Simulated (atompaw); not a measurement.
## Pseudopotential generation for I: PAW (atompaw), LDA (PW92), scalar-relativistic.

| Item | Value |
| --- | --- |
| Element | I |
| Generator | atompaw 4.2.0.5 |
| Type | PAW |
| Functional | LDA (PW92) |
| Relativity | scalar-relativistic |
| Frozen core | [Ar] 3d10 |
| Valence charge | 25 |
| Reference configuration | 4s2 4p6 4d10 5s1.75 5p5.25 |
| Partial waves | 4s (bound): rc 1.35 bohr; 5s (bound): rc 1.25 bohr; 4p (bound): rc 0.95 bohr; 5p (bound): rc 1.60 bohr; 4d (bound): rc 1.60 bohr; 4d channel at -3.4 Ry: rc 1.60 bohr |
| Local potential | troulliermartins scheme with l = 3 at -0.5 Ry, radius 1.60 bohr |
| Core correction | smooth core density matched at 0.80 bohr |
| Augmentation charge | sinc compensation charge, radius 1.50 bohr; PAW radius 1.60 bohr; waves and projectors: custom polynom2 7 10 vanderbiltortho |

(1) Is the overlap operator S = 1 + Σ q|β⟩⟨β| positive definite (Bessel basis up to 400 Ry)?

A Bessel basis up to 400 Ry misses an occupied level by 0.11 Ry, so cutoffs and ghosts were not judged.

## Answers

(1) Yes: its lowest eigenvalue is 0.48 (p channel).

The atompaw run behind this needed 4.2 s of wall time on one thread (processor not recorded).
